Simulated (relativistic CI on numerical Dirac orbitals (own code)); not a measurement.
Ts CXVII: sensitivity of the levels to the model

Base calculation: Dirac-Coulomb-Breit CI, KLI orbitals optimised for each configuration, model QED (radiative potential, 1s self-energy scaled to tabulated hydrogen-like ionisation energies up to Z = 110 and extrapolated).

Configuration list: 1s, 2s, 2p, 3s, 3p, 3d, 4s, 4p, 4d, 4f, 5s, 5p, 5d, 5f, 5g, 6s, 6p, 6d. Levels of other configurations are missing.

The lowest level and the first level of each name with at least 55 % of one term (blank where a level has no safe partner in the second run):

```
     Level  Base (eV)  Shift (eV)
 1s 2S_1/2          0           0
2p 2P°_1/2     176098        +539
 2s 2S_1/2     176750        +462
2p 2P°_3/2     192400        +559
3p 2P°_1/2     214338        +583
 3s 2S_1/2     214524        +558
 3d 2D_3/2     219176        +594
3p 2P°_3/2     219186        +585
 3d 2D_5/2     220137        +593
4p 2P°_1/2     226906        +590
 4s 2S_1/2     226980        +581
 4d 2D_3/2     228891        +595
4p 2P°_3/2     228895        +591
4f 2F°_5/2     229302        +596
 4d 2D_5/2     229303        +594
4f 2F°_7/2     229490        +595
5p 2P°_1/2     232406        +593
 5s 2S_1/2     232442        +588
 5d 2D_3/2     233397        +595
5p 2P°_3/2     233399        +593
5f 2F°_5/2     233608        +595
 5d 2D_5/2     233608        +595
```

(1) One thing was changed in a second run, which moved the levels as shown. Which?
A. QED terms removed
B. configuration mixing switched off
C. Breit term removed
D. non-relativistic limit

Answers

(1) A. QED terms removed. QED shifts follow the density of s (and p1/2) electrons at the nucleus, so configurations move by their count of such electrons; where none moves, the smaller shifts of p3/2 electrons and of j = l + 1/2 against j = l − 1/2 set the pattern.

Of two timed runs behind this, the shorter needed 0.17 s of wall time and the longer 1.2 s, on one thread (processor not recorded).
